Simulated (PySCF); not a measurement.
Geometry:
```
atom   x (Å)   y (Å)   z (Å)
 Au1   0.253   0.406  -0.018
  N2   0.233   0.488   1.942
  C3   0.203   0.506   3.094
  C4   0.162   0.528   4.539
  H5   0.604   1.463   4.913
  H6   0.730  -0.324   4.943
  H7  -0.880   0.460   4.884
  O8   0.324   0.411  -2.008
  C9  -0.239  -0.606  -2.612
 C10  -0.164  -0.494  -4.118
 O11  -0.785  -1.534  -2.049
 H12  -0.447  -1.447  -4.580
 H13   0.845  -0.193  -4.432
 H14  -0.858   0.291  -4.454
```

[PySCF 2.14.0 with density-fitted response routines: shieldings: GIAO KT2/pcSseg-1 (def2-TZVP on Au); PBE0-D3(BJ)/def2-SVP geometry; scalar relativity only through the core potential; no solvent model; one averaged value for each set of equivalent atoms; one computed conformer]

δ = σ(ref) − σ, references computed at the same level: ¹³C, ¹H against TMS; ¹⁵N vs NH3; ¹⁷O vs H2O.

| atoms | nucleus | count | δ (ppm) |
| --- | --- | --- | --- |
| O11 | ¹⁷O | 1 | ? |
| C4 | ¹³C | 1 | 2.2 |
| H5/H6/H7 | ¹H | 3 | 2.22 |
| O8 | ¹⁷O | 1 | ? |
| N2 | ¹⁵N | 1 | 199.4 |
| C9 | ¹³C | 1 | ? |
| C10 | ¹³C | 1 | 19.9 |
| H12/H13/H14 | ¹H | 3 | 1.77 |
| C3 | ¹³C | 1 | 100.3 |

**Question.** Estimate the values marked ?.

**Answer.** 
- C9: 165.1 ppm, carbon bonded to C, 2 O
- O11: 425.2 ppm, oxygen bonded to C
- O8: 226.1 ppm, oxygen bonded to C, Au

Au is described by an effective core potential, so it has no shielding of its own here; spin–orbit effects on the atoms bonded to it, which can be large, are absent, and the values of these neighbours are rough. Shifts are as computed, not scaled to solution data. Of 1211 compounds with measured shifts, 218 miss one by over three times the rms of a fit or turn the order of signals round; such compounds aren't used in these exercises. Unscaled 17O shifts of doubly bonded oxygen tend to come out too high, by tens of ppm or more. Experimental scales use liquid or dissolved standards, which lie at an offset from isolated NH3 (liquid NH3: subtract about 20 ppm) and H2O (liquid H2O: subtract about 36 ppm). Unscaled 15N shifts of sp2 nitrogen come out 20 to 40 ppm too high even then.

Run time: the KT2/pcSseg-1 Au:def2-TZVP NMR shielding run behind this (14 atoms in its input) needed 38 s on one thread of Arm Neoverse V1, with a peak memory of 0.98 GiB. The host was shared with other jobs, which can slow a run.
